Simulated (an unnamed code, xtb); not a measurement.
One start relaxed at several levels (xtb for GFN2-xTB, else the unnamed code in def2-TZVP; the unnamed code runs restricted): C2H8Cl2Si2, drawn as CC[Si]([SiH3])(Cl)Cl.

```xyz
14

Cl    -1.2202     1.5905     1.7909
Si    -1.0889     0.4043     0.0697
C     -0.2486    -1.2245     0.4723
C      1.1488    -1.0105     1.0410
Si     0.0575     1.5015    -1.5033
Cl    -3.0179     0.0169    -0.6448
H     -0.8692    -1.7709     1.2133
H     -0.1832    -1.8319    -0.4548
H      1.1010    -0.4106     1.9744
H      1.7946    -0.4922     0.3013
H      1.6054    -1.9945     1.2775
H      1.3995     1.8225    -0.9957
H      0.1716     0.6547    -2.6996
H     -0.6501     2.7447    -1.8424
```
Charge 0, spin multiplicity 1.

Bonds are judged by distance (1.2 times the sum of covalent radii, 1.32 for bridging hydrogen, 1.5 where pieces are held stiffly; atoms across a flat four-ring of two O, N, S or halogen bridges, and doubly bridged s-block atoms, are not joined).

```tsv
level	first stationary point	lowering from it (kcal/mol)	final structure	point group	Cl–Si bonds (Å)	C–C bonds (Å)	C–Si bonds (Å)	lowest mode (cm⁻¹)	rough cost (core-s, shared machine)
GFN2-xTB	minimum	0.0	same bonds	C1	2.044 to 2.047	1.526	1.915	47	-
PBE	minimum	0.0	same bonds	C1	2.080 to 2.082	1.535	1.879	60	1000
PBE0	minimum	0.0	same bonds	C1	2.063 to 2.065	1.526	1.865	62	2000
```

GFN2-xTB: Another start of this set ends 4.77 kcal/mol lower at this level (C[Si@H](Cl)C[SiH2]Cl; C1).
PBE: Another start of this set ends 11.9 kcal/mol lower at this level (C[SiH2][Si](C)(Cl)Cl; C1).
PBE0: Another start of this set ends 12.2 kcal/mol lower at this level (C[Si@H](Cl)C[SiH2]Cl; C1).
